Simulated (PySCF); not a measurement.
Run record: EPR job, `S=c1o[c]c(Br)s1` [radical].

Method: UKS B3LYP, def2-TZVP with a decontracted core on Br, pcH-1 on C O S, non-relativistic, mean-field spin-orbit, GIAO (PySCF 2.14.0). Geometry: GFN2-xTB. The command runs a driver script over a list of jobs; the input below is this job's line of settings and its coordinates in Å.

Command:
```bash
OMP_NUM_THREADS=1 python probes_run.py task.json out
```

Input:
```
{"job": {"kind": "epr", "basis": "pcH-1"}, "charge": 0, "multiplicity": 2}
S     -2.856685     0.402477     0.095369
C     -1.239267     0.132126     0.154618
O     -0.718357    -1.003018     0.667894
C      0.596482    -1.062216     0.639762
C      1.223235    -0.017418     0.119640
Br     3.025376     0.340157    -0.126128
S     -0.027452     1.212797    -0.407271
```

Output:
```
UKS, coarse grid
  cycle   1  E = -3559.85755270  |g| = 1.63e+00
  cycle   2  E = -3559.35037412  |g| = 1.23e+00
  cycle   3  E = -3559.38826665  |g| = 1.05e+00
  cycle   4  E = -3559.95333068  |g| = 2.96e-01
  cycle   5  E = -3559.91017672  |g| = 3.59e-01
  cycle   6  E = -3559.98280797  |g| = 1.64e-01
  cycle   7  E = -3559.99822425  |g| = 5.12e-02
  cycle   8  E = -3559.99932122  |g| = 2.92e-02
  cycle   9  E = -3559.99979472  |g| = 1.59e-02
  cycle  10  E = -3559.99993683  |g| = 9.18e-03
  cycle  11  E = -3560.00000247  |g| = 4.32e-03
  cycle  12  E = -3560.00001738  |g| = 1.82e-03
  cycle  13  E = -3560.00002080  |g| = 9.16e-04
UKS, final grid
  cycle   1  E = -3560.00001730  |g| = 1.42e-03
  cycle   2  E = -3560.00001241  |g| = 3.38e-03
  cycle   3  E = -3560.00001843  |g| = 4.42e-04
  cycle   4  E = -3560.00001856  |g| = 1.65e-04
  cycle   5  E = -3560.00001860  |g| = 1.13e-04
  cycle   6  E = -3560.00001863  |g| = 5.16e-05
  cycle   7  E = -3560.00001864  |g| = 3.74e-05
  cycle   8  E = -3560.00001865  |g| = 2.02e-05
E = -3560.00001865 Eh   <S^2> = 0.7631 (exact 0.7500)
g shifts (ppm)      1          2          3
  rmc          -201       -201       -201
  gc             25         -5         12
  oz_so         -45       1478       1828
  total        -216       1272       1644
hyperfine (MHz)  atom isotope    a_iso     a_fc   dipolar eigenvalues
    0   33S       4.21       3.26    -15.34    -12.26     27.60
    1   13C      38.24      38.23     -5.02     -3.63      8.65
    2   17O     -67.67     -68.17    -12.62      5.63      6.99
    3   13C     584.75     586.39    -68.27    -44.52    112.79
    4   13C      37.09      37.50    -20.67     -3.79     24.45
    5  79Br      15.96      11.32    -21.19     -6.11     27.30
    6   33S      -4.16      -5.15    -12.72     -9.83     22.55
```

rmc, gc and oz_so are the mass-correction, gauge-correction and orbital-Zeeman/spin–orbit parts of the g shift along its three principal axes; a_iso is the isotropic hyperfine coupling and a_fc its Fermi-contact part. Atoms in this output count from 0.

Task: How far is ⟨S²⟩ from the pure-spin value?

Result: S = 0.5 gives S(S+1) = 0.75; the run has 0.7631, 0.0131 more.

Task: Get g_iso from the total shifts.

Result: Their mean is 900 ppm; added to g_e = 2.002319 it gives 2.00322.

Main results: ⟨S²⟩ 0.763; g_iso 2.0032.

Geometry: GFN2-xTB, one conformer, isolated molecule. Scalar relativity, which matters for contact couplings of copper and heavier atoms, is left out.

Task: How long does this job take on one thread, Arm Neoverse V2 (aarch64), no GPU (shared host)? And the peak memory of the process?

Result: About 1.9 min (density and orbital grids were written too), with 1.2 GiB resident at the peak, the Python interpreter and its libraries included.
Labels such as C1 count atoms from 1, the log's own numbers from 0.
